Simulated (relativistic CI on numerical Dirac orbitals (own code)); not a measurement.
**Line list: Electric-dipole lines, No XXXIV**

These numbers are calculated, not measured: Dirac-Coulomb-Breit CI, KLI orbitals optimised for each configuration, model QED, unscaled Slater integrals (own radial code, finite nucleus).

CI space (outside the closed core [Kr] 4d10 4f14): 5s2.5p6.5d, 5s2.5p6.5f, 5s2.5p5.5d2, 5s2.5p6.5g, 5s2.5p6.6s, 5s.5p6.5d2, 5s2.5p5.5d.5f, 5s2.5p6.6p, 5s2.5p5.5d.5g, 5s.5p6.5d.5f, 5s2.5p6.6d, 5s2.5p5.5d.6s, 5p6.5d3, 5p5.5d4, 5p5.5d3.5f. Double excitations out of closed p, d and f shells are left out; levels of such configurations are missing from the list, as are those of other unlisted configurations, and high levels can miss mixing partners. These lack a partner that the ground configuration has and come out too high: 5s2.5p5.5d.5g, 5s2.5p5.5d.6s.

```csv
λ vac (nm),Lower,Upper,A (s⁻¹),log gf,S velocity/length
3.3027,5s2.5p6.5d 2D_5/2 [2],5s2.5p5.5d.6s 2D°_5/2 [151],1.79e+12,0.24,0.88
3.3262,5s2.5p6.5d 2D_3/2 [1],5s2.5p5.5d.6s 2D°_3/2 [132],2.28e+12,0.18,0.89
3.3277,5s2.5p6.5d 2D_3/2 [1],5s2.5p5.5d.6s 2F°_5/2 [131],1.99e+12,0.30,0.89
3.3501,5s2.5p6.5d 2D_5/2 [2],5s2.5p5.5d.6s 2F°_7/2 [144],1.87e+12,0.40,0.90
4.3586,5s2.5p6.5d 2D_3/2 [1],5s2.5p5.5d2 2D°_3/2 [38],6.09e+12,0.84,0.79
4.3928,5s2.5p6.5d 2D_5/2 [2],5s2.5p5.5d2 2P°_3/2 [46],3.98e+12,0.66,0.87
4.4006,5s2.5p6.5d 2D_3/2 [1],5s2.5p5.5d2 2P°_1/2 [37],4.85e+12,0.45,0.88
4.4080,5s2.5p6.5d 2D_5/2 [2],5s2.5p5.5d2 2F°_7/2 [45],4.08e+12,0.98,0.80
4.4265,5s2.5p6.5d 2D_5/2 [2],5s2.5p5.5d2 2D°_5/2 [44],4.41e+12,0.89,0.78
4.6286,5s2.5p6.5d 2D_3/2 [1],5s2.5p5.5d2 4G°_5/2 [35],1.37e+12,0.42,0.79
5.1900,5s2.5p5.5d2 4D°_3/2 [3],5s.5p6.5d2 4F_3/2 [125],1.52e+12,0.39,0.81
5.2301,5s2.5p5.5d2 4F°_7/2 [10],5s.5p6.5d2 4F_5/2 [141],1.38e+12,0.53,0.93
5.2313,5s2.5p5.5d2 2H°_11/2 [13],5s.5p6.5d2 2G_9/2 [145],1.38e+12,0.75,1.03
5.2489,5s2.5p5.5d2 4G°_9/2 [9],5s.5p6.5d2 4F_7/2 [139],1.42e+12,0.67,0.99
5.2801,5s2.5p5.5d2 4G°_11/2 [22],5s.5p6.5d2 4F_9/2 [154],1.39e+12,0.77,1.04
6.1081,5s2.5p6.5d 2D_3/2 [1],5s2.5p6.5f 2F°_5/2 [32],1.33e+12,0.65,0.89
6.1761,5s2.5p5.5d2 4F°_5/2 [5],5s2.5p5.5d.5f 4G_7/2 [71],1.33e+12,0.78,0.89
6.2153,5s2.5p5.5d2 2G°_7/2 [6],5s2.5p5.5d.5f 2H_9/2 [70],1.25e+12,0.86,0.93
6.2362,5s2.5p5.5d2 2H°_9/2 [43],5s2.5p5.5d.5f 2H_11/2 [190],1.75e+12,1.09,0.88
6.2475,5s2.5p6.5d 2D_3/2 [1],5s2.5p5.5d2 2D°_5/2 [31],1.22e+12,0.63,0.81
6.2864,5s2.5p5.5d2 4D°_3/2 [3],5s2.5p5.5d.5f 4F_5/2 [61],1.16e+12,0.61,0.90
6.2880,5s2.5p5.5d2 4G°_9/2 [9],5s2.5p5.5d.5f 4H_11/2 [93],1.01e+12,0.85,0.91
6.3007,5s2.5p5.5d2 2H°_11/2 [13],5s2.5p5.5d.5f 4H_13/2 [97],1.26e+12,1.02,0.91
6.3056,5s2.5p5.5d2 2G°_9/2 [19],5s2.5p5.5d.5f 4G_11/2 [109],1.41e+12,1.00,0.87
6.3079,5s2.5p5.5d2 2G°_7/2 [14],5s2.5p5.5d.5f 2H_9/2 [99],9.53e+11,0.75,0.89
6.3176,5s2.5p5.5d2 2P°_3/2 [7],5s2.5p5.5d.5f 2D_5/2 [75],1.09e+12,0.59,0.95
6.3517,5s2.5p5.5d2 4D°_1/2 [4],5s2.5p5.5d.5f 4F_3/2 [59],9.82e+11,0.38,0.87
6.3611,5s2.5p5.5d2 2F°_7/2 [16],5s2.5p5.5d.5f 2G_9/2 [104],7.28e+11,0.65,0.88
6.3657,5s2.5p5.5d2 4F°_7/2 [10],5s2.5p5.5d.5f 4G_9/2 [89],7.04e+11,0.63,0.89
6.5976,5s2.5p5.5d2 4F°_9/2 [26],5s2.5p5.5d.5f 2H_11/2 [122],1.51e+12,1.07,0.85
6.6244,5s2.5p5.5d2 4G°_11/2 [22],5s2.5p5.5d.5f 2I_13/2 [116],1.72e+12,1.20,0.89
6.7883,5s2.5p6.5d 2D_5/2 [2],5s2.5p6.5f 2F°_7/2 [33],1.47e+12,0.91,0.87
6.8862,5s2.5p6.5d 2D_5/2 [2],5s2.5p6.5f 2F°_5/2 [32],8.24e+11,0.55,0.74
6.8994,5s2.5p5.5d2 2F°_7/2 [28],5s2.5p5.5d.5f 2G_9/2 [119],9.37e+11,0.83,0.87
6.9482,5s2.5p5.5d2 2D°_5/2 [31],5s2.5p5.5d.5f 2F_7/2 [135],1.41e+12,0.91,0.90
6.9889,5s2.5p6.5d 2D_3/2 [1],5s2.5p5.5d2 2P°_1/2 [23],1.36e+12,0.30,0.80
6.9933,5s2.5p6.5f 2F°_5/2 [32],5s2.5p5.5d.5f 2G_7/2 [137],1.87e+12,1.04,0.85
6.9951,5s2.5p5.5d2 4D°_5/2 [8],5s2.5p5.5d.5f 2F_7/2 [62],5.43e+11,0.50,0.91
6.9980,5s2.5p5.5d2 4G°_9/2 [9],5s2.5p5.5d.5f 2H_11/2 [65],4.92e+11,0.64,0.94
7.0422,5s2.5p5.5d2 4F°_7/2 [10],5s2.5p5.5d.5f 4G_9/2 [64],4.56e+11,0.53,0.96
7.0640,5s2.5p6.5d 2D_5/2 [2],5s2.5p5.5d2 2D°_5/2 [31],9.41e+11,0.63,0.65
7.0693,5s2.5p6.5d 2D_5/2 [2],5s2.5p5.5d2 2P°_3/2 [30],1.26e+12,0.58,0.82
7.0761,5s2.5p6.5f 2F°_7/2 [33],5s2.5p5.5d.5f 2G_9/2 [138],2.57e+12,1.28,0.82
7.1867,5s2.5p6.5d 2D_3/2 [1],5s2.5p5.5d2 2D°_3/2 [21],1.16e+12,0.55,0.69
7.3585,5s2.5p6.5d 2D_3/2 [1],5s2.5p5.5d2 2F°_5/2 [20],4.60e+11,0.35,0.54
```

Terms are leading LS components. Brackets give the number of a level in order of energy, since labels repeat. The list gives strong lines, with weight on those to low levels, among the lowest 200 of 1745 levels, so that lines to higher ones, which can be the strongest, are missing. Levels whose partners in the same complex of configurations lie outside the list can be far off, and so can their lines. Rates are taken at the computed energies, electric ones in the length gauge. A velocity-to-length ratio far from 1 marks an uncertain rate.

At this charge energies of transitions that change n are usually good to better than 1 %, and those within a shell (Δn = 0) to a few per cent.

Problem. From the table, what is the radiative lifetime of 5s2.5p6.5f 2F°_5/2?

Solution. The listed rates from this level add up to about 2.16e+12 s⁻¹, 100 % of its decay; with all channels τ = 4.64e-13 s.

LS names give the leading component of a level, which can be under half, so a name can repeat, a term be missing and a line seem to break the LS rules.

The calculation behind this took 3.2 s (wall time) on one thread of Arm Neoverse N1. The host was shared with other jobs.
